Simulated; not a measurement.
A set of 12 reactions (hydrogenolysis), with CCSD(T)/CBS values in kJ/mol:

| reaction | ΔE |
| --- | --- |
| `[CH3][GeH]([CH3])[CH3]` + H₂ → `[CH3][GeH2][CH3]` + CH₄ | -35.2 |
| `CCB(Cl)Br` + H₂ → `CB(Cl)Br` + CH₄ | -73.8 |
| `B[Si](C)(F)S` + H₂ → `B[SiH](F)S` + CH₄ | -13.6 |
| `CC1(O)C[SiH2]1` + H₂ → `CC1C[SiH2]1` + H₂O | -104.5 |
| `C[SiH2][Te]B(O)O` + H₂ → `OB(O)[Te][SiH3]` + CH₄ | -20.9 |
| `CCCCCS` + H₂ → `CCS` + `CCC` | -58.5 |
| `C[C](=O)[InH2]` + H₂ → `O=[CH][InH2]` + CH₄ | -26.6 |
| `C=C=C(O)F` + H₂ → `C=C=CF` + H₂O | -83.3 |
| `[CH3][GeH]([F])[F]` + H₂ → `[F][GeH2][F]` + CH₄ | -15.1 |
| `C[O][GeH]([CH3])[SeH]` + H₂ → `[CH3][GeH2][SeH]` + CH₃OH | 21.1 |
| `N[SiH](Cl)BO` + H₂ → `B[SiH](N)Cl` + H₂O | 127.9 |
| `CBO[SiH](O)F` + H₂ → `BO[SiH](O)F` + CH₄ | -10.1 |

Gas-phase electronic energies from the program, PBE0-D4/def2-TZVP geometries. CBS: MP2 limit from def2 TZ/QZ plus the TZ coupled-cluster correction, frozen cores. This one scheme is used for every species. Functionals use def2-TZVPP. B3LYP here is the variant with VWN-RPA as its local correlation; programs differ in this. def2 core potentials past Kr. For Br, Ge, In, Se, Te outer-core shells are correlated without core-valence functions, which leaves a few kJ/mol of doubt a bond. Scalar relativity is left out up to krypton. One conformer a species, not always the lowest. Close contacts that the SMILES don't draw, and that count in the energies: S···B 2.10 Å in `B[Si](C)(F)S`; S···B 2.08 Å in `B[SiH](F)S`; Cl···B 2.18 Å in `B[SiH](N)Cl`.

**Question.** Give the mean, mean absolute and largest difference (level minus CCSD(T)/CBS, kJ/mol) for: r2SCAN-D4, PBE0-D4, B3LYP-D4, ωB97M-V, PBE, r2SCAN, CCSD/def2-TZVPP, CCSD(T)/def2-TZVPP, HF/def2-QZVPP, MP2/def2-QZVPP, SCS-MP2/def2-QZVPP, HF/CBS(def2), MP2/CBS(def2), CCSD/CBS(def2). (Best estimate.)

**Answer.** The program gave:
| level | mean | mean absolute | largest |
| --- | --- | --- | --- |
| r2SCAN-D4 | 2.1 | 4.8 | 19.5 |
| PBE0-D4 | -1.2 | 4.7 | 13.6 |
| B3LYP-D4 | -0.7 | 5.1 | 10.8 |
| ωB97M-V | 0.0 | 3.0 | 10.3 |
| PBE | -3.5 | 8.2 | 16.7 |
| r2SCAN | 0.5 | 5.1 | 18.8 |
| CCSD/def2-TZVPP | -4.2 | 4.9 | -7.9 |
| CCSD(T)/def2-TZVPP | -0.3 | 2.1 | 4.8 |
| HF/def2-QZVPP | -17.0 | 21.2 | -32.5 |
| MP2/def2-QZVPP | 3.6 | 3.9 | 8.0 |
| SCS-MP2/def2-QZVPP | -0.5 | 2.2 | 5.7 |
| HF/CBS(def2) | -17.0 | 21.2 | -32.5 |
| MP2/CBS(def2) | 3.8 | 4.2 | 7.6 |
| CCSD/CBS(def2) | -3.8 | 4.2 | -6.1 |

The largest T1 diagnostic in the set is 0.018, for `C[C](=O)[InH2]` (customary mark 0.02).

CCSD(T)/CBS is a level of theory with its own doubt, and the functionals carry their triple-zeta basis error, so these figures describe this set and don't rank the functionals.

Wall-clock times of runs on species here (2 to 18 atoms): PBE0-D4/def2-TZVPP single point (29 runs), 0.05 to 15 s each on 2 to 4 threads, plus one NVIDIA H100 GPU for 3 of the runs; B97M-V/def2-TZVPP single point (24 runs), 0.15 to 23 s each on 2 to 4 threads, plus one NVIDIA H100 GPU for one of the runs; MP2/def2-QZVPP single point (23 runs), 4.7 to 45 s each on 2 to 4 threads, plus one NVIDIA H100 GPU for 3 of the runs; PBE0-D4/def2-TZVP vibrational analysis (23 runs), 0.15 s to 5.1 min each on 2 to 4 threads. They ran on various AMD EPYC, Arm Neoverse and Intel Xeon processors (where recorded). Some hosts and some GPUs were shared, so the times are rough. The program was a development build.
